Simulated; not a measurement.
```yaml
crystal:
  periodic: [false, false, false]
  atoms:
    - {symbol: C, position_ang: [0.069442, -1.969446, -0.218765]}
    - {symbol: C, position_ang: [0.853634, -1.445909, 0.677294]}
    - {symbol: Ge, position_ang: [0.371667, 0.483370, 1.186143]}
    - {symbol: F, position_ang: [-0.813636, 0.634476, 2.473328]}
    - {symbol: F, position_ang: [1.797284, 1.285938, 1.740854]}
    - {symbol: C, position_ang: [-0.789436, 1.579896, -0.018689]}
    - {symbol: C, position_ang: [-0.277719, 1.346076, -1.424142]}
    - {symbol: H, position_ang: [-0.673003, -1.603225, -0.598492]}
    - {symbol: H, position_ang: [0.411973, -3.310985, -0.416828]}
    - {symbol: H, position_ang: [1.563273, -1.591109, 0.955018]}
    - {symbol: H, position_ang: [-1.525131, 1.939465, 0.261201]}
    - {symbol: H, position_ang: [-0.243205, 0.632156, -1.811324]}
    - {symbol: H, position_ang: [-1.217355, 1.921995, -2.059561]}
basis:
  gaussian: {orbitals: aug-cc-pVDZ}
magnetization: {spin_polarized: true, initial_magnetization: 1}
hamiltonian: {xc: {name: HF}}
correlation: {method: rpa}
```

```sh
$ dft run in.yaml --threads 8 --pin off --events-out ev --progress --plain --max-ram 20889MiB
```

Output, abridged:

```
Error: a molecule whose nuclei and cores have a total charge of 80 cannot have a net charge of 0 together with 1 unpaired electrons
```

What is wrong with this run?

The number of unpaired electrons doesn't fit the electron count. The program refused the input.
